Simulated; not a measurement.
The aim was a calculation of OZn (SMILES [O]=[Zn]), singlet, geometry from GFN2-xTB (such geometries of metal compounds can be far from the true shape) with HF/3-21G.

Here is a job for the program.
Input:
```yaml
crystal:
  periodic: [false, false, false]
  atoms:
    - {symbol: Zn, position_ang: [-0.00000000, -0.00000000, -0.33822725]}
    - {symbol: O, position_ang: [0.00000000, 0.00000000, 0.14374658]}
basis:
  gaussian:
    orbitals: 3-21G.json
hamiltonian:
  xc: hf
```
The basis file holds 3-21G in the JSON format of the Basis Set Exchange.

It wrote (shortened):

```
Functional definition: HF
367 factors; integrals over basis functions are off by at most 7.0e-5 eV
mean field evaluation 1: about -49562.2083 eV, gradient 8.6e1 eV
mean field evaluation 2: about -49564.3294 eV, gradient 8.8e1 eV
mean field evaluation 4: about -49575.5999 eV, gradient 6.1e0 eV
mean field evaluation 8: about -49575.8166 eV, gradient 1.0e0 eV
mean field evaluation 16: about -49575.8205 eV, gradient 1.5e-5 eV
mean field -49575.82051547 eV, -1821.8778002455 hartree, gradient 1.5e-5 eV, S^2 0.000000; 0 other end points of the search recorded, 0 dependent functions left out
reference -49575.82051547 eV, -1821.8778002455 hartree; 19, 19 occupied and 19, 19 virtual orbitals, 367 factors
Total energy: -49575.82051547 eV, -1821.8778002455 hartree
```

Q: Why isn't this the intended calculation, and what should change?

A: Two atoms were placed far too close. The run ends without an error, but with the wrong result: -1821.87780 Eh against -1843.46328 Eh for the correct input (21.59 Eh). Mend: move them back to a bonding distance.
Input:
```diff
-    - {symbol: O, position_ang: [0.00000000, 0.00000000, 0.14374658]}
+    - {symbol: O, position_ang: [0.00000000, 0.00000000, 1.26835217]}
 basis:
```
